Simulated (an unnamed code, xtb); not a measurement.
One start relaxed at several levels (xtb for GFN2-xTB, else the unnamed code in def2-TZVP; correlated levels with the program's default frozen cores; the unnamed code runs restricted): C2H7FSi, drawn as CC[SiH2]F.

```xyz
11

C      0.0164    -0.6556    -0.3381
Si    -0.2209     1.1144    -0.9056
F      1.1337     2.0288    -0.4901
C      0.1765    -0.7265     1.1747
H     -0.8672    -1.2526    -0.6471
H      0.9209    -1.0726    -0.8290
H     -1.4138     1.6811    -0.2591
H     -0.3974     1.1379    -2.3650
H      0.3115    -1.7844     1.4833
H     -0.7278    -0.3232     1.6786
H      1.0680    -0.1473     1.4973
```
Charge 0, spin multiplicity 1.

MP2 started from a stationary point reached with PBE/def2-TZVP. Bonds are judged by distance (1.2 times the sum of covalent radii, 1.32 for bridging hydrogen, 1.5 where pieces are held stiffly; atoms across a flat four-ring of two O, N, S or halogen bridges, and doubly bridged s-block atoms, are not joined).

| level | first stationary point | lowering from it (kcal/mol) | final structure | point group | C–C bonds (Å) | C–Si bonds (Å) | F–Si bonds (Å) | lowest mode (cm⁻¹) | rough cost (core-s, shared machine) |
|---|---|---|---|---|---|---|---|---|---|
| GFN2-xTB | minimum | 0.0 | same bonds | C1 | 1.528 | 1.898 | 1.613 | 60 | - |
| PBE | minimum | 0.0 | same bonds | C1 | 1.537 | 1.872 | 1.626 | 82 | 300 |
| PBE0 | minimum | 0.0 | same bonds | C1 | 1.527 | 1.860 | 1.606 | 84 | 400 |
| MP2 | minimum | 0.0 | same bonds | C1 | 1.533 | 1.861 | 1.609 | 88 | 1000 (from a pre-relaxed start) |

PBE: Another start of this set ends 14.9 kcal/mol lower at this level (C[SiH](C)F; Cs).
PBE0: Another start of this set ends 15.0 kcal/mol lower at this level (C[SiH](C)F; Cs).
MP2: Another start of this set ends 14.8 kcal/mol lower at this level (C[SiH](C)F; Cs).
